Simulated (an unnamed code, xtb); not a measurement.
PBE against PBE0 for C2H6Ge (SMILES C=[CH][GeH3]), multiplicity 1. Each level is taken at its own relaxed geometries (xtb for GFN2-xTB; the unnamed code for the rest; where no basis is named, def2-TZVP; correlated levels with the program's default frozen cores; DFT functionals carry a dispersion term only where D3 is named).

The structure compared is the lowest at PBE0 among those that both levels reach and that pass the checks made (modes over 15 cm⁻¹, clear bonding, no singlet with degenerate open orbitals and, where defined, T1 under 0.022 for singlets or 0.03 for open shells and <S²> within 0.1 of the pure value). Its geometry at PBE0:

```xyz
9

C      1.5767    -0.0542    -0.0609
C      0.4260     0.5761    -0.2631
Ge    -1.2999    -0.2029     0.1538
H      1.6191    -1.0571     0.3549
H      2.5322     0.4036    -0.3028
H      0.4459     1.5797    -0.6829
H     -2.0497     0.6620     1.1830
H     -1.0789    -1.6116     0.7296
H     -2.1713    -0.2956    -1.1118
```
Charge 0, spin multiplicity 1.

```json
[
 {"quantity": "mean C–C bond (Å)", "GFN2-xTB": "1.323", "PBE": "(withheld)", "PBE0": "1.328", "MP2": "1.338"},
 {"quantity": "mean C–Ge bond (Å)", "GFN2-xTB": "1.942", "PBE": "(withheld)", "PBE0": "1.939", "MP2": "1.934"},
 {"quantity": "mean C–H bond (Å)", "GFN2-xTB": "1.081", "PBE": "(withheld)", "PBE0": "1.087", "MP2": "1.086"},
 {"quantity": "mean Ge–H bond (Å)", "GFN2-xTB": "1.494", "PBE": "(withheld)", "PBE0": "1.539", "MP2": "1.529"},
 {"quantity": "highest mode (cm⁻¹)", "GFN2-xTB": "3088", "PBE": "(withheld)", "PBE0": "3212", "MP2": "3244"},
 {"quantity": "harmonic zero-point energy (kcal/mol)", "GFN2-xTB": "39.29", "PBE": "(withheld)", "PBE0": "40.92", "MP2": "41.52"}
]
```

Estimate the withheld PBE values from the levels shown.


- mean C–C bond (Å), PBE: 1.337
- mean C–Ge bond (Å), PBE: 1.952
- mean C–H bond (Å), PBE: 1.094
- mean Ge–H bond (Å), PBE: 1.549
- highest mode (cm⁻¹), PBE: 3124
- harmonic zero-point energy (kcal/mol), PBE: 39.56

PBE − PBE0: mean C–C bond (Å) +0.010; mean C–Ge bond (Å) +0.013; mean C–H bond (Å) +0.007; mean Ge–H bond (Å) +0.010; highest mode (cm⁻¹) -88; harmonic zero-point energy (kcal/mol) -1.35.

The ab initio and DFT runs are restricted. MP2 started from a stationary point reached with PBE0/def2-TZVP. Only some starts were tried; other isomers or loose complexes may lie lower. Modes are matched by rank, not by symmetry. 

PBE0 is itself an approximate functional, so these are differences between two approximations. Differences are taken before rounding.
Bonds are judged by distance (1.2 times the sum of covalent radii, 1.32 for bridging hydrogen, 1.5 where pieces are held stiffly; atoms across a flat four-ring of two O, N, S or halogen bridges, and doubly bridged s-block atoms, are not joined).
